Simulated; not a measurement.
Reactions of C₂H₈AlFSi (`C[SiH]([AlH2])CF`).

Program: an electronic-structure code. Geometries: PBE0-D4/def2-TZVP. ΔE: electronic, gas phase. CCSD(T)/CBS adds triple-zeta CCSD(T) − MP2 to the extrapolated MP2 energy (def2 sets, frozen cores). This one scheme is used for every species. Functionals use def2-TZVPP. B3LYP here is the variant with VWN-RPA as its local correlation; programs differ in this. Each species was taken in one conformer, which may not be the lowest.

| reaction | PBE-D4 (kJ/mol) | B3LYP-D4 (kJ/mol) | ωB97M-V (kJ/mol) |
| --- | --- | --- | --- |
| `C[SiH]([AlH2])CF` + H₂O → `C[SiH](O)CF` + `[AlH3]` | -77 | -102 | -109 |
| `C[SiH]([AlH2])CF` + NH₃ → `C[SiH](N)[AlH2]` + fluoromethane | -48 | -58 | -56 |
| `C[SiH]([AlH2])CF` + `C[SiH2]CCl` → `C[SiH]([AlH2])Cl` + `C[SiH2]CCF` | -148 | -154 | -158 |
| `C[SiH]([AlH2])CF` + `C=N` → `C=[N][AlH2]` + `C[SiH2]CF` | -75 | -93 | -93 |
| `C[SiH]([AlH2])CF` + H₂S → `[AlH2][SH]` + `C[SiH2]CF` | -114 | -125 | -132 |
| `C[SiH]([AlH2])CF` + H₂O → `O[SiH]([AlH2])CF` + CH₄ | -78 | -89 | -84 |
| `C[SiH]([AlH2])CF` → `C[CH]([SiH3])[AlH][F]` | -235 | -252 | -260 |
| `C[SiH]([AlH2])CF` + `CB[SiH3]` → `C[BH][AlH2]` + `C[SiH]([SiH3])CF` | 12 | 10 | 9 |
| `C[SiH]([AlH2])CF` → `F[CH2][AlH2]` + `C[SiH]` | 247 | 230 | 225 |
| `C[SiH]([AlH2])CF` + silanol → `C[SiH]([AlH2])O[SiH3]` + fluoromethane | -105 | -124 | -118 |

Task: Give the CCSD(T)/CBS values in the same order. (An estimate is asked.)

Result: Computed: -98, -57, -159, -85, -127, -81, -265, 11, 236, -121 kJ/mol.

Largest T1 diagnostic: 0.015, for `C=[N][AlH2]`.

Wall-clock times of runs on species here (3 to 14 atoms): PBE0-D4/def2-TZVPP single point (25 runs), 0.2 to 5.5 s each; B3LYP-D4/def2-TZVPP single point (25 runs), 0.25 to 8.5 s each; PBE0-D4/def2-TZVP relaxation (25 runs), 0.6 s to 1.9 min each; PBE0-D4/def2-TZVP vibrational analysis (21 runs), 0.8 s to 3.5 min each. They ran on 2 to 4 threads of various AMD EPYC, Arm Neoverse and Intel Xeon processors (where recorded). Some hosts were shared with other jobs. The program was a development build.
